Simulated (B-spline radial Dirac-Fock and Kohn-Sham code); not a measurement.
## Auger decay of the 2s hole in Pa⁴⁺

System: the Pa⁴⁺ ion, configuration [Rn] 5f1.

These are calculated numbers from a B-spline atomic structure program; the model is independent-particle radiative and Coulomb Auger rates from relativistic LDA hole-state orbitals, with Dirac-Fock energies. Kinetic energies are configuration averages from the vacuum level; the two-hole energies are estimated from single-hole states.

| transition | kinetic energy (eV) | width (meV) | share (%) |
| --- | --- | --- | --- |
| L1-L3M3 | 37.93 | 475 | 3.4 |
| L1-L2N6 | 341.4 | 202 | 1.5 |
| L1-L2N7 | 352.1 | 270 | 2.0 |
| L1-L3M4 | 587.5 | 3440 | 24.9 |
| L1-L3M5 | 765.6 | 4240 | 30.7 |
| L1-L3N1 | 2888.2 | 252 | 1.8 |
| L1-L3N3 | 3272.8 | 125 | 0.9 |
| L1-L3N4 | 3531.4 | 508 | 3.7 |
| L1-L3N5 | 3574.3 | 603 | 4.4 |
| L1-L3N6 | 3923.4 | 351 | 2.5 |
| L1-L3N7 | 3934.2 | 424 | 3.1 |
| L1-M1M2 | 10600.7 | 164 | 1.2 |
| L1-M1M3 | 11437.5 | 241 | 1.7 |
| L1-M1M4 | 11990.5 | 179 | 1.3 |
| L1-M1M5 | 12159.5 | 216 | 1.6 |
| L1-M4M5 | 13910.5 | 296 | 2.1 |

Coster-Kronig rates are the weakest part of this model and often come out 1.5 to 2.5 times too large. The listed channels hold 87 % of the non-radiative rate. Summed by principal shells, of 13.8 eV in all: LLM 59.0 %, LLN 20.5 %, LMM 10.1 %, LMN 4.4 %, LLO 3.9 %, LMO 0.8 %.
